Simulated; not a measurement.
Reaction (formal exchange of groups at a B–C bond): `N[SiH2]CBS` + `CCCF` → `CCCBS` + `N[SiH2]CF`

Calculated with an electronic-structure code (gas phase, PBE0-D4/def2-TZVP geometries, no zero-point term in ΔE). CBS: MP2 limit from def2 TZ/QZ plus the TZ coupled-cluster correction, frozen cores. Functionals use def2-TZVPP. B3LYP here is the variant with VWN-RPA as its local correlation; programs differ in this. One conformer a species, not always the lowest.

```json
{"level": "PBE-D4", "ΔE (kcal/mol)": "14.1", "difference from CCSD(T)/CBS": "-0.3"}
{"level": "PBE0-D4", "ΔE (kcal/mol)": "14.7", "difference from CCSD(T)/CBS": "0.3"}
{"level": "ωB97X-V", "ΔE (kcal/mol)": "14.1", "difference from CCSD(T)/CBS": "-0.3"}
{"level": "ωB97M-V", "ΔE (kcal/mol)": "14.3", "difference from CCSD(T)/CBS": "-0.1"}
{"level": "B2PLYP", "ΔE (kcal/mol)": "14.2", "difference from CCSD(T)/CBS": "-0.2"}
{"level": "PBE", "ΔE (kcal/mol)": "13.9", "difference from CCSD(T)/CBS": "-0.5"}
{"level": "r2SCAN", "ΔE (kcal/mol)": "15.0", "difference from CCSD(T)/CBS": "0.6"}
{"level": "PBE0", "ΔE (kcal/mol)": "14.5", "difference from CCSD(T)/CBS": "0.1"}
{"level": "B3LYP", "ΔE (kcal/mol)": "13.6", "difference from CCSD(T)/CBS": "-0.8"}
{"level": "HF/def2-TZVPP", "ΔE (kcal/mol)": "14.5", "difference from CCSD(T)/CBS": "0.1"}
{"level": "MP2/def2-TZVPP", "ΔE (kcal/mol)": "15.3", "difference from CCSD(T)/CBS": "0.9"}
{"level": "CCSD/def2-TZVPP", "ΔE (kcal/mol)": "14.5", "difference from CCSD(T)/CBS": "0.1"}
{"level": "CCSD(T)/def2-TZVPP", "ΔE (kcal/mol)": "14.6", "difference from CCSD(T)/CBS": "0.2"}
{"level": "HF/def2-QZVPP", "ΔE (kcal/mol)": "14.4", "difference from CCSD(T)/CBS": "0.0"}
{"level": "SCS-MP2/def2-QZVPP", "ΔE (kcal/mol)": "14.5", "difference from CCSD(T)/CBS": "0.1"}
{"level": "MP2/CBS(def2)", "ΔE (kcal/mol)": "15.1", "difference from CCSD(T)/CBS": "0.7"}
{"level": "CCSD(T)/CBS", "ΔE (kcal/mol)": "14.4", "difference from CCSD(T)/CBS": "0"}
```

Largest T1 diagnostic among the species: 0.012.

CCSD(T)/CBS has its own doubt, a few kJ/mol and more with outer-core shells, so smaller differences from it don't rank the levels.

Wall-clock times of runs on species here (10 to 14 atoms): PBE-D4/def2-TZVPP single point (4 runs), 1.4 to 3.2 s each; wB97X-V/def2-TZVPP single point (4 runs), 3.9 to 9.5 s each; B97M-V/def2-TZVPP single point (2 runs), 4 to 12 s each; MP2/def2-QZVPP single point (4 runs), 13 to 34 s each; PBE0-D4/def2-TZVP relaxation (4 runs), 10 s to 2 min each; PBE0-D4/def2-TZVP vibrational analysis (2 runs), 71 s to 2.2 min each. They ran on 2 to 4 threads of various AMD EPYC, Arm Neoverse and Intel Xeon processors. The hosts were shared, so the times are rough. The program was a development build.
